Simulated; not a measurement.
Te1.5+, 50.5 electrons, occupied as [Kr] 4d10 5s2 5p(up 2, down 0.5) (fractional occupations, a model configuration). All-electron calculation, scalar-relativistic Kohn-Sham, r2SCAN, spin-polarised, spherical densities, finite nucleus; meta-GGA in the generalised Kohn-Sham scheme; Fermi nuclear charge, rms radius 4.7423 fm. Program: a radial shooting solver on a logarithmic mesh with Libxc functionals.

Normalised radial functions P(r) = r R(r), r in bohr:

r	4p down
0.0017	0.0029
0.002619	0.0063
0.004033	0.0133
0.006163	0.0278
0.009493	0.0576
0.01451	0.1129
0.02235	0.2094
0.03414	0.3419
0.05259	0.4588
0.08101	0.3983
0.1238	-0.0064
0.1907	-0.5895
0.2914	-0.5716
0.4488	0.4332
0.6858	1.2558
1.056	0.9059
1.627	0.2504
2.486	0.0249
3.83	0.0006
5.852	0.0000

4p down: eigenvalue -131.46 eV, 2 radial nodes at r = 0.123, 0.384 bohr, <r> = 0.822 bohr, 90 % of the charge inside 1.20 bohr.

The calculation behind this took 0.26 s of wall time on one thread (processor not recorded).
